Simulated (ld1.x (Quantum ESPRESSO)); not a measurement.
# PBE PAW dataset for scandium, scalar-relativistic all-electron reference.

```
Element                 : Sc
Generator               : ld1.x (Quantum ESPRESSO) 7.5
Type                    : PAW
Functional              : PBE
Relativity              : scalar-relativistic
Frozen core             : [Ne]
Valence charge          : 11
Reference configuration : 3s2 3p6 3d1 4s2 4p0
Partial waves           : 3s (bound): rcut 1.40, rcutus 1.85 bohr; 4s (bound): rcut 1.40, rcutus 1.85 bohr; 3p (bound): rcut 1.60, rcutus 1.90 bohr; 4p (bound, empty): rcut 1.60, rcutus 1.90 bohr; 3d (bound): rcut 1.35, rcutus 1.60 bohr; 3d channel at 4.15 Ry: rcut 1.35, rcutus 1.60 bohr
Local potential         : all-electron potential smoothed inside 1.20 bohr (lloc = -2)
Core correction         : Bessel-smoothed model core inside 0.90 bohr
Augmentation charge     : BESSEL, radius 1.35 bohr
```

Results:

- Configuration tests: test run stopped at test 3 of 7 (negative rho)
- Lowest eigenvalue of the overlap operator: -1.68 (p channel); it is negative, so in a basis up to 400 Ry S is not positive definite and the file is unfit for use

The ghost test of this file was not conclusive. Its overlap operator is not positive definite in a basis up to 400 Ry (lowest eigenvalue p -1.68), so the file is unfit for use: the generalised eigenproblem breaks down once the basis is large enough, and its test numbers describe a broken file.

Generation and tests took about 6.4 s on one core of a shared server CPU.
